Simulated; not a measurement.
Values are calculated unless marked as measured or tabulated.
All-electron atom: Th I in [Rn] 6d2 7s2.

Level of theory: scalar-relativistic Kohn-Sham, LDA (Slater exchange, Perdew-Wang correlation), spin-polarised, spherical densities, finite nucleus; open shells are filled with parallel spins first (spin-orbit coupling, left out, can overturn this in heavy ions); Fermi nuclear charge, rms radius 5.7848 fm; hard spherical wall at 10 bohr (a radial shooting solver on a logarithmic mesh with Libxc functionals).

Energy parts (eV):
total: -718929.65
kinetic: 836805.68
electron-nucleus: -1812427.40
Hartree: 268667.22
exchange-correlation: -11975.16

Orbitals (lengths in bohr, moments of r in powers of bohr):
orbital  occ.  eigenvalue (eV)      <r^2>   <1/r>      <r>
1s down     1        -109828.0  0.0002789   117.8  0.01411
1s up       1        -109828.0  0.0002789   117.8  0.01411
2s up       1        -20369.88   0.004178   27.76  0.05927
2s down     1        -20369.85   0.004178   27.76  0.05927
2p up       3        -17066.74   0.003691   23.48  0.05488
2p down     3        -17066.72   0.003691   23.48  0.05488
3s up       1        -5105.260    0.02677   10.25   0.1529
3s down     1        -5105.246    0.02677   10.25   0.1529
3p up       3        -4182.496    0.02845   9.041   0.1566
3p down     3        -4182.482    0.02845   9.041   0.1566
3d up       5        -3350.234    0.02365   8.412   0.1422
3d down     5        -3350.214    0.02365   8.412   0.1422
4s up       1        -1282.485     0.1244   4.468   0.3321
4s down     1        -1282.461     0.1244   4.468   0.3321
4p up       3        -980.5253     0.1445   3.952   0.3567
4p down     3        -980.5008     0.1445   3.952   0.3567
4d up       5        -666.2674     0.1583   3.569   0.3709
4d down     5        -666.2391     0.1583   3.569   0.3709
4f up       7        -329.5657     0.1610   3.221   0.3703
4f down     7        -329.5358     0.1610   3.221   0.3703
5s up       1        -282.7901     0.5433   1.998   0.6972
5s down     1        -282.7140     0.5433   1.998   0.6972
5p up       3        -190.3929     0.6911   1.727   0.7847
5p down     3        -190.3178     0.6911   1.727   0.7847
5d up       5         -90.8156     0.9809   1.421   0.9293
5d down     5         -90.7314     0.9798   1.421   0.9289
6s up       1         -46.0597      2.631  0.8570    1.535
6s down     1         -45.7038      2.610  0.8607    1.529
6p up       3         -23.5709      3.981  0.6872    1.882
6p down     3         -22.9801      3.936  0.6922    1.871
7s up       1          -4.7078      17.45  0.3165    3.952
7s down     1          -4.0876      18.38  0.3072    4.055
6d up       2          -3.4085      11.14  0.4148    3.092
6d down     0          -2.6405      11.78  0.4081    3.167
7p up       0          -1.1447      28.03  0.2404    5.059
7p down     0          -0.7942      29.28  0.2323    5.179
7d up       0           2.8406      40.39  0.2182    6.047
7d down     0           3.0499      40.54  0.2219    6.041

The highest occupied level is 6d up at -3.409 eV. The density falls to 0.001 e/bohr^3 at r = 5.45 bohr. Spin moment in Bohr magnetons: 2. The spin density at the nucleus is -0.54 e/bohr^3 (1s -0.04, 2s -0.39, 3s -0.04, 4s 0.20, 5s -0.19, 6s -11.98, 7s 11.90). The electron density at the nucleus is 5.703e+06 e/bohr^3 (large components only). Summed over all electrons, <r^2> = 107.6 bohr^2, which gives a Langevin (diamagnetic) susceptibility term of -85.2 x 10^-6 cm^3/mol. The pressure on the wall is 0.0566 GPa.

Run time: the run behind this took 0.31 s of wall time on one thread (processor not recorded).
